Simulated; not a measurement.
Reactions of C₃H₃FSe (`FCC=C=[Se]`).

Gas-phase electronic energies from the program, PBE0-D4/def2-TZVP geometries. CCSD(T)/CBS adds triple-zeta CCSD(T) − MP2 to the extrapolated MP2 energy (def2 sets, frozen cores). This one scheme is used for every species, atoms too. Functionals use def2-TZVPP. No spin–orbit coupling; open shells (•) take unrestricted orbitals. Spin–orbit coupling would lower the free atoms: a little for C, F; clearly for Se. For Se outer-core shells are correlated without core-valence functions, so the limit isn't a true one: a few kJ/mol of doubt a bond, and 10 to 20 or more in all where bonds break to atoms. Scalar relativity is left out up to krypton. Each species was taken in one conformer, which may not be the lowest.

```tsv
reaction	ωB97M-V (kJ/mol)	CCSD(T)/CBS(def2) (kJ/mol)
`FCC=C=[Se]` + `OBO` → `OBOCF` + `C=C=[Se]`	14	19
`FCC=C=[Se]` + `BCl` → `FCBCl` + `C=C=[Se]`	-40	-35
`FCC=C=[Se]` + H₂ → `C=C=[Se]` + `CF`	-55	-54
`FCC=C=[Se]` → 3 C• + F• + 3 H• + Se•	3168	3172
`FCC=C=[Se]` + `BO` → `BOC=C=[Se]` + `CF`	76	75
`FCC=C=[Se]` → `C=C=[Se]` + `[CH]F`	361	365
```

Largest T1 diagnostic: 0.018, for `[CH]F`.

Wall times of runs on species here (2 to 9 atoms): PBE0-D4/def2-TZVPP single point (11 runs), 0.05 to 4.9 s each; CCSD(T)/def2-TZVPP single point (11 runs), 0.1 s to 2.5 min each. They ran on 2 to 4 threads of various AMD EPYC and Arm Neoverse processors (where recorded). Some hosts were shared, and the program was a development build.
